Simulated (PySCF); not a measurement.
Spectrum to structure. The calculation used TDDFT wB97X-D/def2-SVPD, vertical, gas phase, core orbitals frozen in the response in PySCF. Geometries: GFN2-xTB, one conformer each.

```csv
state,E (eV),f,"main configurations (H = HOMO, L = LUMO)"
S1,4.53,0.014,"H→L (81%), H→L+1 (11%)"
S2,4.72,0.010,"H-1→L (72%), H-1→L+1 (17%)"
S3,5.39,0.138,"H→L+1 (71%), H→L (12%)"
S4,5.71,0.0089,"H-1→L+1 (58%), H-1→L (22%)"
S5,6.26,0.0016,"H→L+2 (51%), H→L+3 (16%)"
S6,6.49,0.048,"H→L+3 (30%), H→L+2 (22%), H-2→L (22%)"
S7,6.56,0.072,"H-2→L (24%), H-1→L+5 (16%), H→L+5 (11%)"
S8,6.62,0.081,"H→L+3 (20%), H-2→L (18%), H-1→L+3 (10%)"
```

Triplets computed (Tamm–Dancoff): 3.66, 4.09, 4.47 eV.

Problem. Which candidate is it? All have the formula C4H7NS2Si.
A. `C=N[Si@H]1SC=C(C)S1`
B. `CSS/C=C\[SiH2]C#N`
C. `C[Si@@H]1SC[C@H](C#N)S1`

Solution. B. Its S1 lies at 4.53 eV; the nearest of the others has S1 at 3.91 eV. S1 is HOMO→LUMO (81%), HOMO→LUMO+1 (11%). Löwdin shares by element: HOMO sulfur 63%, carbon 22% or more; LUMO carbon 40% or more, sulfur 30% (atoms not listed hold the other 30%). At the same level the other candidates give, for their lowest levels:
- `C=N[Si@H]1SC=C(C)S1`: 3.91 eV (f 0.000); 4.24 eV (f 0.001); 4.39 eV (f 0.003); 5.16 eV (f 0.077); 5.84 eV (f 0.020); T1 3.40 eV; HOMO -7.64, LUMO 0.31 eV
- `C[Si@@H]1SC[C@H](C#N)S1`: 5.21 eV (f 0.001); 5.28 eV (f 0.001); 6.06 eV (f 0.004); 6.30 eV (f 0.023); 6.82 eV (f 0.014); T1 4.73 eV; HOMO -9.14, LUMO 0.75 eV

Shape of the structure used: `[CH3:1][S:2][S:3]/[CH:4]=[CH:5]\[SiH2:6][C:7]#[N:8]`: C1–S2–S3–C4 85°, S2–S3–C4–C5 -143°, C4–C5–Si6–C7 55°.

Timing: 3 timed runs behind this (TDDFT wB97X-D/def2-SVPD; inputs of 15 atoms) needed 2.2 to 3.6 min of wall time each, on one thread of Intel Xeon at 2.5 GHz. The hosts were shared, so the times are rough.
